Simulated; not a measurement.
Program: an electronic-structure code.

input.yaml

```yaml
crystal:
  lattice:
    - [0.0, 5.43, 5.43]
    - [5.43, 0.0, 5.43]
    - [5.43, 5.43, 0.0]
  atoms:
    - { symbol: Si, position: [-0.00226793, 0.00143604, 0.00137872] }
    - { symbol: Si, position: [0.1250236, 0.12492524, 0.12497489] }
    - { symbol: Si, position: [0.00184489, -0.00407036, 0.50185253] }
    - { symbol: Si, position: [0.12611676, 0.12251472, 0.62611571] }
    - { symbol: Si, position: [0.00176341, 0.50180735, -0.00385692] }
    - { symbol: Si, position: [0.12615451, 0.62614663, 0.12253217] }
    - { symbol: Si, position: [-0.00079247, 0.49924331, 0.4992148] }
    - { symbol: Si, position: [0.123362, 0.62313928, 0.62331977] }
    - { symbol: Si, position: [0.50060223, 0.0006454, 0.00061051] }
    - { symbol: Si, position: [0.62479187, 0.12475943, 0.12478602] }
    - { symbol: Si, position: [0.50137273, 0.00144388, 0.49772758] }
    - { symbol: Si, position: [0.62497814, 0.12491223, 0.62502734] }
    - { symbol: Si, position: [0.50140579, 0.49770698, 0.00141965] }
    - { symbol: Si, position: [0.62493022, 0.6250421, 0.12491916] }
    - { symbol: Si, position: [0.49619201, 0.5017881, 0.50175371] }
    - { symbol: Si, position: [0.62253543, 0.62615569, 0.62616223] }
    - { symbol: Fe, position: [0.8735625, 0.37324149, 0.37350411], spin: 1.6 }
magnetization:
  spin_polarized: true
basis:
  ecutwfc: 420.0
kpoints:
  mp_grid: { grid: [2, 2, 2] }
hamiltonian:
  xc: pbesol
  pseudopotentials: { kind: paw, paw: { folder: soft_1 } }
scf:
  occupations: { method: gaussian, width: 0.02 }
  lower_state_search: "off"
  max_iter: 96
neb:
  images: 3
  f_tol: 0.05
  max_iterations: 8
  order_check: false
  final_atoms:
    - { symbol: Si, position: [-0.00226793, 0.00143604, 0.00137872] }
    - { symbol: Si, position: [0.1250236, 0.12492524, 0.12497489] }
    - { symbol: Si, position: [0.00184489, -0.00407036, 0.50185253] }
    - { symbol: Si, position: [0.12611676, 0.12251472, 0.62611571] }
    - { symbol: Si, position: [0.00176341, 0.50180735, -0.00385692] }
    - { symbol: Si, position: [0.12615451, 0.62614663, 0.12253217] }
    - { symbol: Si, position: [-0.00079247, 0.49924331, 0.4992148] }
    - { symbol: Si, position: [0.123362, 0.62313928, 0.62331977] }
    - { symbol: Si, position: [0.50060223, 0.0006454, 0.00061051] }
    - { symbol: Si, position: [0.62479187, 0.12475943, 0.12478602] }
    - { symbol: Si, position: [0.50137273, 0.00144388, 0.49772758] }
    - { symbol: Si, position: [0.62497814, 0.12491223, 0.62502734] }
    - { symbol: Si, position: [0.50140579, 0.49770698, 0.00141965] }
    - { symbol: Si, position: [0.62493022, 0.6250421, 0.12491916] }
    - { symbol: Si, position: [0.49619201, 0.5017881, 0.50175371] }
    - { symbol: Si, position: [0.62253543, 0.62615569, 0.62616223] }
    - { symbol: Fe, position: [0.8735625, 0.37324149, 0.37350411] }
```

Command:

```bash
$ dft run input.yaml --threads 2 --pin off --max-ram 5120MiB --backend cpu --events-out ev --progress --plain --runs-dir out
```

Task: What does the program answer?

Result: The input was rejected before any iteration.

```
Error: invalid value for `neb.final_atoms`: is identical to crystal.atoms — the two endpoints must differ for a path to exist
```

Time and hardware: the PBEsol path search behind this (17 atoms in its input) lasted 0.04 s of wall time on 2 threads of Arm Neoverse N1. The host was shared, and the program was a development build.
